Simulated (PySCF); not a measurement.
One of the candidates below gave these computed data.

All candidates are C8H8F2.

- Dipole: 2.14 D [PBE0/pcSseg-1]
- Rotational structure: rotational constants A, B, C: 3.292, 0.740, 0.659 GHz [GFN2-xTB]
- NMR, other nuclei: isotropic shieldings of nuclei other than C and H, by class: 305 (2 F) ppm [GIAO PBE0/pcSseg-1]
- 1H NMR: chemical shifts (computed TMS as zero) by class: 7.69 (2 H), 7.63 (1 H), 7.61 (2 H), 5.94 (1 H), 3.12 (2 H) ppm [GIAO PBE0/pcSseg-1]
- 13C NMR: chemical shifts (computed TMS as zero) by class: 139.3 (1 C), 135.8 (2 C), 134.5 (2 C), 133.1 (1 C), 124.6 (1 C), 47.0 (1 C) ppm [GIAO PBE0/pcSseg-1]

Gas-phase values; electronic properties from PySCF, density fitting. Levels stand in brackets. The structure is a single GFN2-xTB conformer in the gas phase; no vibrational or solvent corrections. Each NMR value is the plain mean over a class of atoms that symmetry, rotation or inversion makes alike.

Task: Which candidate is it?
A. `FC(F)Cc1ccccc1`
B. `CC#C[C@@H](F)C1=CC[C@@H]1F`
C. `FC(F)C1=CC2(C=C1)CC2`
D. `C#CCC(=C)/C=C(/F)CF`
E. `C#CCC(=C)CC=C(F)F`

Result: A. It is `FC(F)Cc1ccccc1`. Numbering: `[F:1][CH:2]([F:3])[CH2:4][c:5]1[cH:6][cH:7][cH:8][cH:9][cH:10]1`. Its formula, C8H8F2, gives 4 degrees of unsaturation: 1 ring and 3 π bonds in the structure found (Kekulé form). 8 carbons fall into 6 classes; from least to most shielded: substituted aromatic carbon [C5] (139.3 ppm), aromatic CH carbon [C6/C10] (135.8 ppm, 2 C, up to 2.9 ppm apart in this geometry), aromatic CH carbon [C7/C9] (134.5 ppm, 2 C), aromatic CH carbon [C8] (133.1 ppm), CHF2 carbon [C2] (124.6 ppm), benzylic-type carbon [C4] (47.0 ppm). Hydrogen classes from least to most shielded: 2 H on the meta carbons, C7/C9 (7.69 ppm), 1 H on the para carbon, C8 (7.63 ppm), 2 H on the ortho carbons, C6/C10 (7.61 ppm), 1 H on a CHF2 carbon, C2 (5.94 ppm), 2 H on a benzylic-type carbon, C4 (3.12 ppm). The other shieldings belong to: 305 ppm, fluorine of a CF2 group [F1/F3]. The optimised geometry has point group C1 and is an asymmetric top.

The others, at the same levels:
- `FC(F)C1=CC2(C=C1)CC2` fails: it has 7 carbon classes against 6; its computed 13C shifts are 149.1 (1 C), 146.8 (1 C), 146.6 (1 C), 134.3 (1 C), 118.8 (1 C), 41.4 (1 C), 16.6 (2 C) ppm, 1H shifts are 6.85 (1 H), 6.72 (1 H), 6.64 (1 H), 6.40 (1 H), 1.69 (2 H), 1.68 (2 H) ppm and rotational constant A is 3.119 GHz (against 3.292 GHz).
- `C#CCC(=C)CC=C(F)F` fails: it has 8 carbon classes against 6; its computed 13C shifts are 171.1 (1 C), 153.4 (1 C), 119.4 (1 C), 86.7 (1 C), 84.6 (1 C), 76.5 (1 C), 33.4 (1 C), 27.1 (1 C) ppm, 1H shifts are 5.23 (1 H), 5.18 (1 H), 4.15 (1 H), 3.15 (2 H), 3.04 (2 H), 1.47 (1 H) ppm and rotational constant A is 1.858 GHz (against 3.292 GHz).
- `CC#C[C@@H](F)C1=CC[C@@H]1F` fails: it has 8 carbon classes against 6; its computed 13C shifts are 155.6 (1 C), 139.7 (1 C), 94.6 (1 C), 89.5 (1 C), 82.3 (1 C), 80.2 (1 C), 38.6 (1 C), 4.7 (1 C) ppm, 1H shifts are 6.52 (1 H), 5.95 (1 H), 5.59 (1 H), 2.74 (1 H), 2.68 (1 H), 2.10 (3 H) ppm and rotational constant A is 1.831 GHz (against 3.292 GHz).
- `C#CCC(=C)/C=C(/F)CF` fails: it has 8 carbon classes against 6; its computed 13C shifts are 168.2 (1 C), 146.1 (1 C), 128.0 (1 C), 123.5 (1 C), 88.0 (1 C), 84.2 (1 C), 77.7 (1 C), 25.7 (1 C) ppm, 1H shifts are 6.48 (1 H), 5.90 (2 H), 5.39 (1 H), 5.39 (1 H), 3.34 (2 H), 1.57 (1 H) ppm and rotational constant A is 1.512 GHz (against 3.292 GHz).

Each candidate is one conformer, not necessarily the lowest. Dipoles, sizes and rotational constants follow the conformer. The torsions of the flexible species, by atom-mapped SMILES:
- `[F:1][CH:2]([F:3])[CH2:4][c:5]1[cH:6][cH:7][cH:8][cH:9][cH:10]1`: F1–C2–C4–C5 68°, C2–C4–C5–C6 92°
- `[F:1][CH:2]([F:3])[C:4]1=[CH:5][C:6]2([CH:7]=[CH:8]1)[CH2:9][CH2:10]2`: F1–C2–C4–C5 -8°
- `[CH:1]#[C:2][CH2:3][C:4](=[CH2:5])[CH2:6][CH:7]=[C:8]([F:9])[F:10]`: C2–C3–C4–C5 -112°, C3–C4–C6–C7 76°, C4–C6–C7–C8 -114°
- `[CH3:1][C:2]#[C:3][C@@H:4]([F:5])[C:6]1=[CH:7][CH2:8][C@@H:9]1[F:10]`: C3–C4–C6–C7 -118°
- `[CH:1]#[C:2][CH2:3][C:4](=[CH2:5])/[CH:6]=[C:7](/[F:8])[CH2:9][F:10]`: C2–C3–C4–C5 -111°, C3–C4–C6–C7 8°, C6–C7–C9–F10 63°

Timing: 5 timed runs behind this (PBE0/pcSseg-1 NMR shielding; inputs of 18 atoms) took 62 to 76 s of wall time each (median 73 s), on one thread of Arm Neoverse N1 (where recorded). Some hosts were shared with other jobs.
